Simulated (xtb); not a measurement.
xtb input (GFN2-xTB):

```bash
xtb mol.xyz --gfn 2 --ohess tight --chrg -1 --uhf 0
```
mol.xyz:
```
10

N      0.51324635     1.56703464    -1.16072051
Si     0.11841734     0.12126056    -0.48562132
N      1.45300308    -0.99513789    -0.57380152
N     -1.36125005    -0.69601877    -0.95295656
Cl    -0.33876232     0.04908096     1.74612551
H     -0.20576728     2.24988515    -1.31576346
H      1.54097416    -1.54439929     0.31941721
H      2.32735572    -0.51621299    -0.71287736
H     -1.69223228    -1.40333384    -0.34892890
H     -1.38471923    -1.00335178    -1.90711363
```

Output:

```
           -------------------------------------------------
          |                Calculation Setup                |
           -------------------------------------------------

           -------------------------------------------------
          |                 G F N 2 - x T B                 |
           -------------------------------------------------

        Reference                      10.1021/acs.jctc.8b01176
      * Hamiltonian:
        H0-scaling (s, p, d)           1.850000    2.230000    2.230000
        zeta-weighting                 0.500000
      * Dispersion:
        s8                             2.700000
        a1                             0.520000
        a2                             5.000000
        s9                             5.000000
      * Repulsion:
        kExp                           1.500000    1.000000
        rExp                           1.000000
      * Coulomb:
        alpha                          2.000000
        third order                    shell-resolved
        anisotropic                    true
        a3                             3.000000
        a5                             4.000000
        cn-shift                       1.200000
        cn-exp                         4.000000
        max-rad                        5.000000

          ...................................................
          :                      SETUP                      :
          :.................................................:
          :  # basis functions                  37          :
          :  # atomic orbitals                  35          :
          :  # shells                           17          :
          :  # electrons                        32          :
          :  max. iterations                   250          :
          :  Hamiltonian                  GFN2-xTB          :
          :  restarted?                      false          :
          :  GBSA solvation                  false          :
          :  PC potential                    false          :
          :  electronic temp.          300.0000000     K    :
          :  accuracy                    1.0000000          :
          :  -> integral cutoff          0.2500000E+02      :
          :  -> integral neglect         0.1000000E-07      :
          :  -> SCF convergence          0.1000000E-05 Eh   :
          :  -> wf. convergence          0.1000000E-03 e    :
          :  Broyden damping             0.4000000          :
          :  net charge                         -1          :
          :  unpaired electrons                  0          :
          ...................................................

 iter      E             dE          RMSdq      gap      omega  full diag
   1    -17.9669292 -0.179669E+02  0.754E+00    5.72       0.0  T
   2    -18.0102664 -0.433372E-01  0.517E+00    5.17       1.0  T
   3    -18.0130216 -0.275514E-02  0.256E+00    5.52       1.0  T
   4    -18.0088542  0.416740E-02  0.166E+00    5.16       1.0  T
   5    -18.0145656 -0.571144E-02  0.678E-01    5.48       1.0  T
   6    -18.0146263 -0.607080E-04  0.259E-01    5.45       1.0  T
[...]
     2  14 Si       4   7 N                                       1.7623367
     3   7 N        7   1 H                                       1.0108369
     3   7 N        8   1 H                                       1.0086542 (min)
     4   7 N        9   1 H                                       1.0105987
     4   7 N       10   1 H                                       1.0092222

 * 2 distinct bonds (by element types)

   Z      Z             #   av. dist./Å        max./Å        min./Å
   1 H    7 N           4     1.0098280     1.0108369     1.0086542
   7 N   14 Si          3     1.7223408     1.7655300     1.6391556

           -------------------------------------------------
          |               Frequency Printout                |
           -------------------------------------------------
 projected vibrational frequencies (cm⁻¹)
eigval :       -0.00    -0.00    -0.00     0.00     0.00     0.00
eigval :       87.11   140.14   153.25   173.92   222.01   251.10
eigval :      260.53   280.47   367.18   638.50   731.36   736.97
eigval :      820.65   849.52   891.95   943.59  1203.94  1554.65
eigval :     1567.84  3393.90  3433.41  3444.00  3472.42  3487.69
 reduced masses (amu)
   1: 23.60   2: 22.39   3: 22.62   4: 15.28   5: 23.26   6: 22.49   7:  5.16   8:  2.21
   9: 15.91  10: 17.04  11: 24.41  12: 15.36  13: 15.44  14: 20.61  15:  2.52  16:  6.19
  17: 13.13  18:  8.52  19: 12.12  20:  2.67  21:  3.63  22:  4.57  23: 19.11  24:  2.25
  25:  2.16  26:  1.89  27:  1.57  28:  1.66  29:  2.05  30:  1.98
 IR intensities (km·mol⁻¹)
   1:  1.24   2:  4.71   3:  5.30   4:  5.75   5:  5.74   6:  9.11   7: 18.00   8:  3.80
   9:  1.96  10:  2.89  11:  9.36  12: 23.68  13: 38.10  14:186.56  15: 53.16  16:146.85
  17:157.08  18:239.93  19: 96.71  20: 47.85  21:112.96  22:204.28  23:321.70  24: 29.80
  25: 30.70  26: 64.72  27: 15.64  28: 14.70  29: 58.02  30: 28.95
 Raman intensities (Ä⁴*amu⁻¹)
   1:  0.00   2:  0.00   3:  0.00   4:  0.00   5:  0.00   6:  0.00   7:  0.00   8:  0.00
   9:  0.00  10:  0.00  11:  0.00  12:  0.00  13:  0.00  14:  0.00  15:  0.00  16:  0.00
  17:  0.00  18:  0.00  19:  0.00  20:  0.00  21:  0.00  22:  0.00  23:  0.00  24:  0.00
  25:  0.00  26:  0.00  27:  0.00  28:  0.00  29:  0.00  30:  0.00
 output can be read by thermo (or use thermo option).
 writing <g98.out> molden fake output.
 recommended (thermochemical) frequency scaling factor: 1.0
           -------------------------------------------------
          |             Thermodynamic Functions             |
           -------------------------------------------------

c1  symmetry found (for desy threshold:  0.10E+00) used in thermo

          ...................................................
          :                      SETUP                      :
          :.................................................:
          :  # frequencies                          24      :
          :  # imaginary freq.                       0      :
          :  linear?                             false      :
          :  only rotor calc.                    false      :
          :  symmetry                               c1      :
          :  rotational number                       1      :
          :  scaling factor                  1.0000000      :
          :  rotor cutoff                   50.0000000 cm⁻¹ :
          :  imag. cutoff                  -20.0000000 cm⁻¹ :
          :.................................................:

    mode    ω/cm⁻¹     T·S(HO)/kcal·mol⁻¹    T·S(FR)/kcal·mol⁻¹   T·S(vib)
Note: The following floating-point exceptions are signalling: IEEE_UNDERFLOW_FLAG IEEE_DENORMAL
normal termination of xtb
   ------------------------------------------------------------------------
       1     87.11    -1.11031 ( 90.21%)    -0.89181 (  9.79%)    -1.08891
       2    140.14    -0.83540 ( 98.41%)    -0.75105 (  1.59%)    -0.83406
       3    153.25    -0.78459 ( 98.88%)    -0.72459 (  1.12%)    -0.78392
       4    173.92    -0.71337 ( 99.32%)    -0.68711 (  0.68%)    -0.71319
       5    222.01    -0.57920 ( 99.74%)    -0.61483 (  0.26%)    -0.57929
       6    251.10    -0.51367 ( 99.84%)    -0.57837 (  0.16%)    -0.51377
       7    260.53    -0.49440 ( 99.86%)    -0.56745 (  0.14%)    -0.49450
       8    280.47    -0.45640 ( 99.90%)    -0.54560 (  0.10%)    -0.45649
   ------------------------------------------------------------------------

   temp. (K)  partition function   enthalpy   heat capacity  entropy
                                   cal/mol     cal/K/mol   cal/K/mol   J/K/mol
 298.15  VIB   116.                 3473.418     21.027     21.025
         ROT  0.202E+06              888.752      2.981     27.258
         INT  0.235E+08             4362.171     24.008     48.284
         TR   0.113E+28             1481.254      4.968     40.000
         TOT                        5843.4247    28.9764    88.2839   369.3798

       T/K    H(0)-H(T)+PV         H(T)/Eh          T*S/Eh         G(T)/Eh
   ------------------------------------------------------------------------
    298.15    0.931209E-02    0.756206E-01    0.419465E-01    0.336741E-01
   ------------------------------------------------------------------------

         :::::::::::::::::::::::::::::::::::::::::::::::::::::
         ::                  THERMODYNAMIC                  ::
         :::::::::::::::::::::::::::::::::::::::::::::::::::::
         :: total free energy         -17.831959387513 Eh   ::
         ::.................................................::
         :: total energy              -17.865633496027 Eh   ::
         :: zero point energy           0.066308546301 Eh   ::
         :: G(RRHO) w/o ZPVE           -0.032634437786 Eh   ::
         :: G(RRHO) contrib.            0.033674108514 Eh   ::
         :::::::::::::::::::::::::::::::::::::::::::::::::::::

optimized geometry written to: xtbopt.xyz

           -------------------------------------------------
          | TOTAL ENERGY              -17.865633496027 Eh   |
          | TOTAL ENTHALPY            -17.790012859804 Eh   |
          | TOTAL FREE ENERGY         -17.831959387513 Eh   |
          | GRADIENT NORM               0.000233495944 Eh/α |
          | HOMO-LUMO GAP               5.676358923793 eV   |
           -------------------------------------------------

------------------------------------------------------------------------
------------------------------------------------------------------------
 total:
 SCF:
 ANC optimizer:
 analytical hessian:
```

It need not be the lowest isomer of its formula. Whether it binds its extra electron was not tested at this geometry.
